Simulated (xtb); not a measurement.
Intended: harmonic frequencies and thermochemistry of H2N, charge -1, singlet, starting geometry from GFN2-xTB, atoms displaced at random by about 0.06 Å a coordinate, GFN2-xTB (xtb 6.7.1).

Here is a job for xtb.
```
$ xtb mol.xyz --gfn 2 --chrg -1 --uhf 0 --hess --json

# file mol.xyz
3

N      0.01612223     0.06280767     0.09647968
H      0.79161569    -0.31573938    -0.42255257
H     -0.71312874    -0.30266550    -0.42622231
```

Output, abridged:

```
   ID    Z sym.   atoms
    1    7 N      1
    2    1 H      2, 3

           -------------------------------------------------
          |                Calculation Setup                |
           -------------------------------------------------

           -------------------------------------------------
          |                 G F N 2 - x T B                 |
           -------------------------------------------------

          ...................................................
          :                      SETUP                      :
          :.................................................:
          :  # basis functions                   6          :
          :  # atomic orbitals                   6          :
          :  # shells                            4          :
          :  # electrons                         8          :
          :  max. iterations                   250          :
          :  Hamiltonian                  GFN2-xTB          :
          :  restarted?                      false          :
          :  GBSA solvation                  false          :
          :  PC potential                    false          :
          :  electronic temp.          300.0000000     K    :
          :  accuracy                    1.0000000          :
          :  -> integral cutoff          0.2500000E+02      :
          :  -> integral neglect         0.1000000E-07      :
          :  -> SCF convergence          0.1000000E-05 Eh   :
          :  -> wf. convergence          0.1000000E-03 e    :
          :  Broyden damping             0.4000000          :
          :  net charge                         -1          :
          :  unpaired electrons                  0          :
          ...................................................

 iter      E             dE          RMSdq      gap      omega  full diag
   1     -4.0325657 -0.403257E+01  0.525E+00   11.58       0.0  T
   2     -4.0425059 -0.994016E-02  0.233E+00   12.09       1.0  T
   3     -4.0430674 -0.561538E-03  0.715E-01   12.25       1.0  T
   4     -4.0430889 -0.215523E-04  0.410E-02   12.18       1.4  T
   5     -4.0430897 -0.733121E-06  0.186E-02   12.17       3.1  T
   6     -4.0430898 -0.150221E-06  0.150E-03   12.17      38.6  T
   7     -4.0430898 -0.602462E-09  0.639E-04   12.17      90.4  T
   8     -4.0430898 -0.155732E-09  0.320E-05   12.17    1806.4  T

   *** convergence criteria satisfied after 8 iterations ***

[...]
         :: total energy              -3.996550588250 Eh    ::
[...]
          :  imag. cutoff                  -20.0000000 cm⁻¹ :
          :.................................................:

    mode    ω/cm⁻¹     T·S(HO)/kcal·mol⁻¹    T·S(FR)/kcal·mol⁻¹   T·S(vib)
   ------------------------------------------------------------------------
   ------------------------------------------------------------------------

   temp. (K)  partition function   enthalpy   heat capacity  entropy
                                   cal/mol     cal/K/mol   cal/K/mol   J/K/mol
 298.15  VIB   1.00                    1.245      0.035      0.005
         ROT   47.3                  888.752      2.981     10.646
         INT   47.3                  889.997      3.015     10.651
         TR   0.621E+26             1481.254      4.968     34.244
         TOT                        2371.2510     7.9836    44.8949   187.8403

       T/K    H(0)-H(T)+PV         H(T)/Eh          T*S/Eh         G(T)/Eh
   ------------------------------------------------------------------------
    298.15    0.377883E-02    0.248339E-01    0.213310E-01    0.350292E-02
   ------------------------------------------------------------------------

         :::::::::::::::::::::::::::::::::::::::::::::::::::::
         ::                  THERMODYNAMIC                  ::
         :::::::::::::::::::::::::::::::::::::::::::::::::::::
         :: total free energy          -3.993047668895 Eh   ::
         ::.................................................::
         :: total energy               -3.996550588250 Eh   ::
         :: zero point energy           0.021055105624 Eh   ::
         :: G(RRHO) w/o ZPVE           -0.017552186269 Eh   ::
         :: G(RRHO) contrib.            0.003502919355 Eh   ::
         :::::::::::::::::::::::::::::::::::::::::::::::::::::

           -------------------------------------------------
          | TOTAL ENERGY               -3.996550588250 Eh   |
          | TOTAL ENTHALPY             -3.971716653596 Eh   |
          | TOTAL FREE ENERGY          -3.993047668895 Eh   |
          | GRADIENT NORM               0.100881299697 Eh/α |
          | HOMO-LUMO GAP              12.169502786491 eV   |
           -------------------------------------------------
########################################################################
[WARNING] Runtime exception occurred
-1- hessian_numhess: Hessian on incompletely optimized geometry!
########################################################################

normal termination of xtb
```

Task: Why isn't this the intended calculation, and what should change?

Result: --hess was run on a geometry that wasn't optimised. The run ends without an error, but with the wrong result: -3.99655 Eh against -4.00318 Eh for the correct input (4.16 kcal/mol). Signs: gap 12.17 eV in place of 9.87 eV; gradient norm 0.101 Eh/bohr in place of 0.000 Eh/bohr. Mend: use --ohess.
```diff
-$ xtb mol.xyz --gfn 2 --chrg -1 --uhf 0 --hess --json
+$ xtb mol.xyz --gfn 2 --chrg -1 --uhf 0 --ohess --json
```
